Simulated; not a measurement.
Q: The mean radii <r> (bohr) of the occupied orbitals of an atom or ion are listed with their occupations. Method: scalar-relativistic Kohn-Sham, PBEsol, spin-polarised, spherical densities, finite nucleus; Fermi nuclear charge, rms radius of each element as measured or else 0.836 A^(1/3) + 0.57 fm; computed with a radial shooting solver on a logarithmic mesh with Libxc functionals.

orbital  occ.      <r>
1s up       1  0.01281
1s down     1  0.01281
2s up       1  0.05368
2s down     1  0.05368
2p up       3  0.05059
2p down     3  0.05059
3s up       1   0.1370
3s down     1   0.1370
3p up       3   0.1414
3p down     3   0.1414
3d up       5   0.1283
3d down     5   0.1283
4s up       1   0.2739
4s down     1   0.2739
4p up       3   0.2880
4p down     3   0.2880
4d up       1   0.2850

Name the element and its charge. Open shells, if any, are filled with parallel spins first.

A: Z = 96, curium, charge +59: Cm59+ in [Kr] 4d1. The 1s radius gives Z: for a bare nucleus <r> = (2 gamma + 1)/(2Z) with gamma = sqrt(1 - (Z/c)^2), 0.01264 bohr for Z = 96, and screening makes it slightly larger (0.01281 here). The occupations add up to 37, and the charge is Z minus that.

Run time: the run behind this took 0.21 s of wall time on one thread (processor not recorded).
